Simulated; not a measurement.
## Nudged elastic band run: ClFGeH₆Si

The input (input.yaml):

```yaml
crystal:
  periodic: [false, false, false]
  atoms:
    - { symbol: Ge, position_ang: [-0.185631, 0.61934, -0.250848] }
    - { symbol: F, position_ang: [-0.72082, 0.816722, 1.38575] }
    - { symbol: H, position_ang: [1.336342, 0.474154, -0.221021] }
    - { symbol: H, position_ang: [-0.773033, 1.777979, -1.062117] }
    - { symbol: Cl, position_ang: [-1.043682, -1.220007, -0.955025] }
    - { symbol: Si, position_ang: [1.188121, -2.900843, 1.410124] }
    - { symbol: H, position_ang: [0.155673, -3.943075, 1.14186] }
    - { symbol: H, position_ang: [1.890893, -2.54884, 0.140266] }
    - { symbol: H, position_ang: [2.188587, -3.428979, 2.386917] }
    - { symbol: H, position_ang: [0.545951, -1.680552, 1.982692] }
basis:
  gaussian: { orbitals: def2-SVP }
hamiltonian:
  xc: pbe0
  dispersion: d4
neb:
  order_check: false
  images: 7
  f_tol: 0.05
  max_iterations: 60
  final_atoms:
    - { symbol: Ge, position_ang: [0.06489099, -0.44555389, -0.31906755] }
    - { symbol: F, position_ang: [0.51039807, 0.36616058, 2.42863184] }
    - { symbol: H, position_ang: [1.13467236, 0.64849065, -0.41570827] }
    - { symbol: H, position_ang: [-1.27972671, 0.09823225, 0.1762864] }
    - { symbol: Cl, position_ang: [-0.27770513, -1.14954846, -2.36422092] }
    - { symbol: Si, position_ang: [0.78180195, -2.44890807, 0.74765024] }
    - { symbol: H, position_ang: [-0.31853283, -3.45527961, 0.73419905] }
    - { symbol: H, position_ang: [1.98795909, -2.99188886, 0.05941832] }
    - { symbol: H, position_ang: [1.15381008, -2.20215782, 2.18612325] }
    - { symbol: H, position_ang: [0.82483314, -0.45364778, 2.72528564] }
  initial_path:
    images:
      - { positions_ang: [[-0.185631, 0.61934, -0.250848], [-0.72082, 0.816722, 1.38575], [1.336342, 0.474154, -0.221021], [-0.773033, 1.777979, -1.062117], [-1.043682, -1.220007, -0.955025], [1.188121, -2.900843, 1.410124], [0.155673, -3.943075, 1.14186], [1.890893, -2.54884, 0.140266], [2.188587, -3.428979, 2.386917], [0.545951, -1.680552, 1.982692]] }
      - { positions_ang: [[-0.13568162, 0.46471062, -0.19038513], [-0.54509554, 0.61354802, 1.54449933], [1.37318962, 0.35420332, -0.29127044], [-0.75543755, 1.65038975, -0.93123611], [-1.03942742, -1.3669507, -0.90676624], [1.13192941, -2.74566162, 1.26577133], [0.12855785, -3.79613601, 0.97224047], [1.98493602, -2.54186111, 0.16050556], [1.9183039, -3.13220311, 2.36146627], [0.52112634, -1.53414017, 1.97377297]] }
      - { positions_ang: [[-0.08573225, 0.31008124, -0.12992227], [-0.36937108, 0.41037405, 1.70324865], [1.41003725, 0.23425265, -0.36151989], [-0.7378421, 1.5228005, -0.80035522], [-1.03517284, -1.5138944, -0.85850749], [1.07573782, -2.59048023, 1.12141867], [0.1014427, -3.64919702, 0.80262093], [2.07897904, -2.53488223, 0.18074512], [1.64802079, -2.83542721, 2.33601554], [0.49630167, -1.38772833, 1.96485395]] }
      - { positions_ang: [[-0.03578287, 0.15545186, -0.0694594], [-0.19364662, 0.20720007, 1.86199798], [1.44688487, 0.11430197, -0.43176933], [-0.72024665, 1.39521125, -0.66947433], [-1.03091826, -1.66083811, -0.81024873], [1.01954623, -2.43529885, 0.977066], [0.07432755, -3.50225804, 0.6330014], [2.17302206, -2.52790334, 0.20098468], [1.37773769, -2.53865132, 2.31056481], [0.47147701, -1.2413165, 1.95593492]] }
      - { positions_ang: [[0.0141665, 0.00082249, -0.00899653], [-0.01792217, 0.00402609, 2.02074731], [1.48373249, -0.00564871, -0.50201877], [-0.7026512, 1.26762199, -0.53859343], [-1.02666368, -1.80778181, -0.76198998], [0.96335464, -2.28011747, 0.83271333], [0.0472124, -3.35531905, 0.46338187], [2.26706508, -2.52092445, 0.22122424], [1.10745459, -2.24187542, 2.28511408], [0.44665235, -1.09490466, 1.94701589]] }
      - { positions_ang: [[0.02684762, -0.11077161, -0.08651429], [0.11415789, 0.09455971, 2.12271844], [1.39646746, 0.15788613, -0.48044115], [-0.84692007, 0.97527456, -0.35987348], [-0.83942404, -1.64322347, -1.16254771], [0.91796647, -2.32231512, 0.81144756], [-0.04422391, -3.38030919, 0.53108616], [2.19728859, -2.63866555, 0.18077276], [1.11904346, -2.23194602, 2.26036637], [0.54119754, -0.93459044, 2.14158333]] }
      - { positions_ang: [[0.03952874, -0.2223657, -0.16403204], [0.24623795, 0.18509333, 2.22468957], [1.30920243, 0.32142097, -0.45886352], [-0.99118895, 0.68292712, -0.18115352], [-0.65218441, -1.47866514, -1.56310545], [0.87257829, -2.36451277, 0.79018179], [-0.13566022, -3.40529933, 0.59879046], [2.12751209, -2.75640666, 0.14032128], [1.13063233, -2.22201662, 2.23561866], [0.63574274, -0.77427622, 2.33615077]] }
      - { positions_ang: [[0.05220987, -0.33395979, -0.24154979], [0.37831801, 0.27562696, 2.32666071], [1.22193739, 0.48495581, -0.4372859], [-1.13545783, 0.39057969, -0.00243356], [-0.46494477, -1.3141068, -1.96366318], [0.82719012, -2.40671042, 0.76891601], [-0.22709652, -3.43028947, 0.66649475], [2.05773559, -2.87414776, 0.0998698], [1.1422212, -2.21208722, 2.21087095], [0.73028794, -0.613962, 2.5307182]] }
      - { positions_ang: [[0.06489099, -0.44555389, -0.31906755], [0.51039807, 0.36616058, 2.42863184], [1.13467236, 0.64849065, -0.41570827], [-1.27972671, 0.09823225, 0.1762864], [-0.27770513, -1.14954846, -2.36422092], [0.78180195, -2.44890807, 0.74765024], [-0.31853283, -3.45527961, 0.73419905], [1.98795909, -2.99188886, 0.05941832], [1.15381008, -2.20215782, 2.18612325], [0.82483314, -0.45364778, 2.72528564]] }
```

Run as:

```bash
$ dft run input.yaml --threads 4 --pin off --max-ram 5120MiB --backend cpu --events-out ev --progress --plain --runs-dir out
```

Output, in part (warnings, iteration lines, the closing report on the highest movable image, with atoms numbered from 0):

```
NEB end point (image 0): max|allowed force component| = 2.546e-2 eV/Å (the criterion of neb.relax_end_points is 1.000e-2)
NEB end point (image 8): max|allowed force component| = 7.370e-3 eV/Å (the criterion of neb.relax_end_points is 1.000e-2)
NEB iter   1: max|band force component| = 3.810e0 eV/Å  barrier→ = 4.7663 eV  barrier← = 4.3901 eV  Δτ_max = 0.2000 Å  (232 SCF iters)
NEB iter   2: max|band force component| = 2.321e0 eV/Å  barrier→ = 3.2628 eV  barrier← = 2.8866 eV  Δτ_max = 0.2000 Å  (201 SCF iters)
NEB iter   3: max|band force component| = 1.383e0 eV/Å  barrier→ = 2.6332 eV  barrier← = 2.2570 eV  Δτ_max = 0.1972 Å  (196 SCF iters)
NEB iter   4: max|band force component| = 1.346e0 eV/Å  barrier→ = 2.3293 eV  barrier← = 1.9530 eV  Δτ_max = 0.1970 Å  (194 SCF iters)
NEB iter   5: max|band force component| = 9.323e-1 eV/Å  barrier→ = 2.2519 eV  barrier← = 1.8756 eV  Δτ_max = 0.2000 Å  (190 SCF iters)
NEB iter   6: max|band force component| = 1.104e0 eV/Å  barrier→ = 2.1355 eV  barrier← = 1.7592 eV  Δτ_max = 0.0989 Å  (191 SCF iters)
NEB iter   7: max|band force component| = 6.207e-1 eV/Å  barrier→ = 2.1327 eV  barrier← = 1.7565 eV  CI = image 4  Δτ_max = 0.2000 Å  (187 SCF iters)
NEB iter   8: max|band force component| = 6.348e-1 eV/Å  barrier→ = 2.3240 eV  barrier← = 1.9478 eV  CI = image 4  Δτ_max = 0.0864 Å  (191 SCF iters)
NEB iter   9: max|band force component| = 3.556e-1 eV/Å  barrier→ = 2.2908 eV  barrier← = 1.9146 eV  CI = image 4  Δτ_max = 0.1003 Å  (184 SCF iters)
NEB iter  10: max|band force component| = 4.166e-1 eV/Å  barrier→ = 2.2597 eV  barrier← = 1.8834 eV  CI = image 4  Δτ_max = 0.0501 Å  (189 SCF iters)
NEB iter  11: max|band force component| = 3.166e-1 eV/Å  barrier→ = 2.2500 eV  barrier← = 1.8738 eV  CI = image 4  Δτ_max = 0.1002 Å  (183 SCF iters)
NEB iter  12: max|band force component| = 2.456e-1 eV/Å  barrier→ = 2.2298 eV  barrier← = 1.8535 eV  CI = image 4  Δτ_max = 0.1002 Å  (185 SCF iters)
NEB iter  13: max|band force component| = 2.321e-1 eV/Å  barrier→ = 2.2079 eV  barrier← = 1.8316 eV  CI = image 4  Δτ_max = 0.1716 Å  (185 SCF iters)
NEB iter  14: max|band force component| = 2.187e-1 eV/Å  barrier→ = 2.1801 eV  barrier← = 1.8039 eV  CI = image 4  Δτ_max = 0.0866 Å  (186 SCF iters)
NEB iter  15: max|band force component| = 1.736e-1 eV/Å  barrier→ = 2.1668 eV  barrier← = 1.7905 eV  CI = image 4  Δτ_max = 0.1564 Å  (186 SCF iters)
NEB iter  16: max|band force component| = 1.661e-1 eV/Å  barrier→ = 2.1576 eV  barrier← = 1.7814 eV  CI = image 4  Δτ_max = 0.0794 Å  (187 SCF iters)
NEB iter  17: max|band force component| = 1.507e-1 eV/Å  barrier→ = 2.1384 eV  barrier← = 1.7621 eV  CI = image 4  Δτ_max = 0.0790 Å  (186 SCF iters)
NEB iter  18: max|band force component| = 9.827e-2 eV/Å  barrier→ = 2.1292 eV  barrier← = 1.7529 eV  CI = image 4  Δτ_max = 0.0794 Å  (183 SCF iters)
NEB iter  19: max|band force component| = 6.189e-2 eV/Å  barrier→ = 2.1217 eV  barrier← = 1.7455 eV  CI = image 4  Δτ_max = 0.0793 Å  (185 SCF iters)
NEB iter  20: max|band force component| = 8.518e-2 eV/Å  barrier→ = 2.1157 eV  barrier← = 1.7394 eV  CI = image 4  Δτ_max = 0.0397 Å  (186 SCF iters)
NEB iter  21: max|band force component| = 7.708e-2 eV/Å  barrier→ = 2.1135 eV  barrier← = 1.7372 eV  CI = image 4  Δτ_max = 0.0396 Å  (183 SCF iters)
NEB iter  22: max|band force component| = 9.188e-2 eV/Å  barrier→ = 2.1117 eV  barrier← = 1.7355 eV  CI = image 4  Δτ_max = 0.0396 Å  (184 SCF iters)
NEB iter  23: max|band force component| = 1.072e-1 eV/Å  barrier→ = 2.1106 eV  barrier← = 1.7343 eV  CI = image 4  Δτ_max = 0.0789 Å  (185 SCF iters)
NEB iter  24: max|band force component| = 9.758e-2 eV/Å  barrier→ = 2.1099 eV  barrier← = 1.7337 eV  CI = image 4  Δτ_max = 0.1569 Å  (183 SCF iters)
NEB iter  25: max|band force component| = 8.631e-2 eV/Å  barrier→ = 2.1097 eV  barrier← = 1.7334 eV  CI = image 4  Δτ_max = 0.1567 Å  (183 SCF iters)
NEB iter  26: max|band force component| = 8.660e-2 eV/Å  barrier→ = 2.1096 eV  barrier← = 1.7333 eV  CI = image 4  Δτ_max = 0.1567 Å  (174 SCF iters)
NEB iter  27: max|band force component| = 1.015e-1 eV/Å  barrier→ = 2.1095 eV  barrier← = 1.7332 eV  CI = image 4  Δτ_max = 0.0788 Å  (175 SCF iters)
NEB iter  28: max|band force component| = 7.326e-2 eV/Å  barrier→ = 2.1094 eV  barrier← = 1.7332 eV  CI = image 4  Δτ_max = 0.0614 Å  (170 SCF iters)
NEB iter  29: max|band force component| = 4.691e-2 eV/Å  barrier→ = 2.1094 eV  barrier← = 1.7332 eV  CI = image 4  Δτ_max = 0.0000 Å  (342 SCF iters)
Total energy: -79699.58619927 eV, -2928.9057705034 hartree
Atom 0 at     0.089013    -0.086743    -0.016999 Å, force    -0.000024     0.000466    -0.000318 eV/Å
Atom 1 at     0.596118     0.462693     1.842983 Å, force    -0.003757    -0.002645    -0.000948 eV/Å
Atom 2 at     1.197154     0.770148    -0.616923 Å, force     0.000215    -0.000154    -0.000029 eV/Å
Atom 3 at    -1.347583     0.376536     0.192227 Å, force     0.000267     0.000276     0.000134 eV/Å
Atom 4 at    -0.214162    -1.544978    -1.680891 Å, force     0.000291     0.000554     0.000691 eV/Å
Atom 5 at     0.824123    -2.479638     1.121181 Å, force     0.000895    -0.000347    -0.000574 eV/Å
Atom 6 at    -0.456167    -3.197364     0.897256 Å, force    -0.000721     0.000316     0.000544 eV/Å
Atom 7 at     1.898623    -2.820616     0.154706 Å, force    -0.001095    -0.000463     0.000074 eV/Å
Atom 8 at     1.304274    -2.717049     2.521258 Å, force     0.000187    -0.000159     0.000313 eV/Å
Atom 9 at     0.691008    -0.797091     1.543799 Å, force     0.003742     0.002155     0.000114 eV/Å
Dipole moment:     0.029943    -0.058472     0.067738 e Å
```

The run converged. Neighbouring images differ by up to 1.5 eV, so the band resolves the path poorly. A vibrational analysis at the climbing image gives one clearly imaginary mode, 1052i cm⁻¹: a first-order saddle point. The orbitals stay closed-shell, which can raise the energy where a bond breaks towards radicals; this wasn't checked here.

Final band (atoms are numbered from 1 in the order of the input):

```tsv
image	path coordinate (Å)	energy (eV)	Ge1–F2 (Å)	Si6–H10 (Å)	Ge1–Si6 (Å)
0	0.00	0.00	1.73	1.49	4.13
1	1.34	0.01	1.73	1.49	4.43
2	2.68	0.03	1.74	1.49	4.39
3	4.02	0.63	1.76	1.48	3.62
4	5.35	2.11	2.00	1.74	2.75
5	5.84	1.30	2.28	2.04	2.57
6	6.32	0.71	2.54	2.27	2.44
7	6.81	0.45	2.71	2.50	2.38
8	7.29	0.38	2.90	2.81	2.38
```

Time of the run: 7.4 min on 4 threads of Arm Neoverse V1 (shared host), peak memory 0.32 GiB.
